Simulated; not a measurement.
BMe2(OEt) (C4H11BO). Charge 0, multiplicity 1. Geometry r2SCAN-D4/def2-SVP; atoms count from 1.

| atom | x (Å) | y (Å) | z (Å) |
| --- | --- | --- | --- |
| B1 | -0.1587 | -0.7554 | -0.5820 |
| C2 | -0.1189 | -1.3982 | -2.0189 |
| H3 | -0.2916 | -2.4878 | -1.9621 |
| H4 | 0.8260 | -1.2160 | -2.5519 |
| H5 | -0.9494 | -1.0047 | -2.6331 |
| C6 | -1.3932 | -0.9567 | 0.3920 |
| H7 | -1.7502 | -0.0108 | 0.8351 |
| H8 | -1.1073 | -1.6018 | 1.2442 |
| H9 | -2.2460 | -1.4425 | -0.1062 |
| O10 | 0.9384 | -0.0321 | -0.2148 |
| C11 | 1.0686 | 0.6416 | 1.0293 |
| C12 | 0.7218 | 2.1101 | 0.8844 |
| H13 | 0.4391 | 0.1652 | 1.8018 |
| H14 | 2.1194 | 0.5274 | 1.3453 |
| H15 | 0.8919 | 2.6453 | 1.8318 |
| H16 | 1.3443 | 2.5759 | 0.1052 |
| H17 | -0.3343 | 2.2404 | 0.6000 |

**Question.** Estimate the Mulliken populations from the PBE0/def2-TZVP orbitals of the program.

**Answer.** 
```csv
atom,charge (e)
B1,0.23
C2,-0.46
H3,0.13
H4,0.13
H5,0.13
C6,-0.52
H7,0.14
H8,0.15
H9,0.14
O10,-0.24
C11,-0.06
C12,-0.36
H13,0.10
H14,0.11
H15,0.12
H16,0.13
H17,0.12
```
Mulliken values and Mayer orders depend strongly on the basis.

**Question.** And the Mayer bond orders between bonded heavy atoms (over 0.3)?

**Answer.** B1–C2 1.05 (1.57 Å); B1–C6 1.01 (1.59 Å); B1–O10 1.34 (1.36 Å); O10–C11 0.93 (1.42 Å); C11–C12 1.03 (1.52 Å).
